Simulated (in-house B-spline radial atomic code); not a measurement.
Successive ionisation energies of lawrencium; each step leads to the configuration of the next row (after the last: [Rn] 5f12). NIST's values go from ground level to ground level; the uncertainty of those that are theory runs from under 0.1 % in few-electron ions to several per cent in heavy many-electron ones. Computed with a B-spline radial code for spherical atoms: non-relativistic Hartree-Fock, average of the configuration, point nuclei.

This level leaves out relativity, spin-orbit splitting included, which matters for heavy ions.

```tsv
ion	configuration	ionisation energy (eV)	tabulated value (eV)	tabulated kind	computed minus tabulated (eV)	highest orbital	largest mean radius (bohr)
Lr	[Rn] 5f14 7s2 7p1	4.02	4.96	measured	-0.94	7p	5.2528
Lr+	[Rn] 5f14 7s2	?	?	tabulated theory	?	?	?
Lr2+	[Rn] 5f14 7s1	17.36	21.8	tabulated theory	-4.44	7s	3.6824
Lr3+	[Rn] 5f14	?	?	semi-empirical	?	?	?
Lr4+	[Rn] 5f13	73.50	56	tabulated theory	17.50	6p	1.5503
```

Task: Fill in the row of Lr+.

Result: ionisation energy (eV): 10.96; tabulated value (eV): 14.54; computed minus tabulated (eV): -3.58; highest orbital: 7s; largest mean radius (bohr): 3.9452.

Task: Fill in the row of Lr3+.

Result: ionisation energy (eV): 54.05; tabulated value (eV): 43.6; computed minus tabulated (eV): 10.45; highest orbital: 6p; largest mean radius (bohr): 1.6061.

Task: Where is the largest jump?

Result: From Lr2+ to Lr3+, by a factor of 3.11 (17.361 to 54.047 eV); the highest orbital goes from 7s to 6p.

Cost: 6 timed runs behind this took 0.1 to 0.22 s of wall time each (median 0.11 s), on one thread (processor not recorded).
